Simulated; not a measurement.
Stepwise reaction of `C[Se]B(F)F` with hydrogen chloride, as a gas-phase model of exchange steps in deposition or etching. ΔE in kJ/mol; ΔG adds harmonic PBE0-D4 terms to CCSD(T)/CBS, at 1 bar.

Gas-phase electronic energies from the program, PBE0-D4/def2-TZVP geometries. CCSD(T)/CBS is the MP2 limit (def2-TZVPP, def2-QZVPP) plus CCSD(T) − MP2 in def2-TZVPP, frozen cores. This one scheme is used for every species. Functionals use def2-TZVPP. B3LYP here is the variant with VWN-RPA as its local correlation; programs differ in this. For Se outer-core shells are correlated without core-valence functions, which leaves a few kJ/mol of doubt a bond. Scalar relativity is left out up to krypton. Each species was taken in one conformer, which may not be the lowest.

```csv
step,reaction,PBE-D4,B3LYP-D4,ωB97M-V,CCSD(T)/CBS,ΔG(600 K)
1,`C[Se]B(F)F` + HCl → `C[Se]B(F)Cl` + H–F,49.2,59.2,59.0,51.8,59.3
```

Problem. Give the row of step 2, `C[Se]B(F)Cl` + HCl → `C[Se]B(Cl)Cl` + H–F. (An estimate is asked.)

Solution. Computed: 
| step | reaction | PBE-D4 | B3LYP-D4 | ωB97M-V | CCSD(T)/CBS | ΔG(600 K) |
| --- | --- | --- | --- | --- | --- | --- |
| 2 | `C[Se]B(F)Cl` + HCl → `C[Se]B(Cl)Cl` + H–F | 43.3 | 52.8 | 53.2 | 43.6 | 48.3 |

Problem. By hand: ΔE of the 2 steps together at CCSD(T)/CBS.

Solution. (51.8) + (43.6) = 95.4 kJ/mol, or 47.7 kJ/mol a step.

In ΔE each step is lower than the one before. All are uphill at CCSD(T)/CBS. ΔG lies between 48.3 and 59.3 kJ/mol a step. PBE-D4 differs from CCSD(T)/CBS by -2.6 to -0.3 kJ/mol a step. Isolated molecules leave out the surface, adducts and barriers. Largest T1 diagnostic: 0.011.

Wall-clock times of runs on species here (2 to 8 atoms): CCSD(T)/def2-QZVPP single point (2 runs), 0.75 to 0.95 s each on 2 threads; B3LYP-D4/def2-TZVPP single point (5 runs), 0.25 to 4.5 s each on 2 to 4 threads; MP2/def2-QZVPP single point (3 runs), 13 to 17 s each on 4 threads; PBE0-D4/def2-TZVP vibrational analysis (5 runs), 1.2 s to 2.1 min each on 2 to 4 threads. They ran on various Arm Neoverse and Intel Xeon processors (where recorded). Some hosts were shared, and the program was a development build.
